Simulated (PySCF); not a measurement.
## Telling isomers of C3H7FN2Si2 apart by NMR

- GIAO PBE0/pcSseg-1 shieldings
- GFN2-xTB structure
- code: PySCF
- no relativistic terms, gas phase, a single conformation, averaged over atoms made equivalent by symmetry, fast rotation or ring inversion

Chemical shifts δ = σref − σ; TMS for ¹H, ¹³C, all at this level. Splittings of carbon signals by F and P are missing where no couplings were computed. Where no couplings were computed, multiplicities follow the n + 1 count of equivalent neighbours, and m marks all less simple cases (inequivalent or close neighbours, rings, F or P nearby). Shifts are as computed. Against solution values, carbons near 30 ppm lie about +3 ppm off and those near 130 ppm about +5 ppm. Of 1211 compounds with measured shifts, 218 miss one by over three times the rms of a fit or turn the order of signals round; such compounds aren't used in these exercises.

(1) Tabulate the signals of `N#C/C=C\N([SiH3])[SiH2]F`, `Fc1cc([SiH3])n([SiH3])n1` and their relative energies.

(2) What is the quickest way to tell N#C/C=C\N([SiH3])[SiH2]F from Fc1cc([SiH3])n([SiH3])n1?

Answers

(1) 
```json
{"SMILES": "N#C/C=C\\N([SiH3])[SiH2]F", "carbon types": "1×C 2×CH", "δC": "154.0, 125.9, 76.3", "δH": "6.64 (m, 1H), 5.17 (s, 3H), 5.12 (m, 2H), 4.50 (d, 1H)", "E rel. (kcal/mol)": "0.0"}
{"SMILES": "Fc1cc([SiH3])n([SiH3])n1", "carbon types": "2×C 1×CH", "δC": "177.0, 143.3, 110.9", "δH": "6.34 (m, 1H), 5.26 (s, 3H), 4.56 (s, 3H)", "E rel. (kcal/mol)": "43.6"}
```

Energies are electronic energies at PBE0/pcSseg-1 on these geometries, without zero-point or thermal terms, each for the one conformer computed, which needn't be the lowest.

(2) Both give the same number of carbon signals, but DEPT or the intensities differ. The first has an alkene carbon bearing nitrogen (CH) at 154.0 ppm, the second an aromatic carbon bearing fluorine (C) at 177.0 ppm.

Cost: of two timed runs behind this (PBE0/pcSseg-1 NMR shielding; inputs of 15 atoms), the shorter needed 27 s of wall time and the longer 39 s, on one thread of Arm Neoverse V2 or Intel Xeon Platinum 8375C. The hosts were shared, so the times are rough.
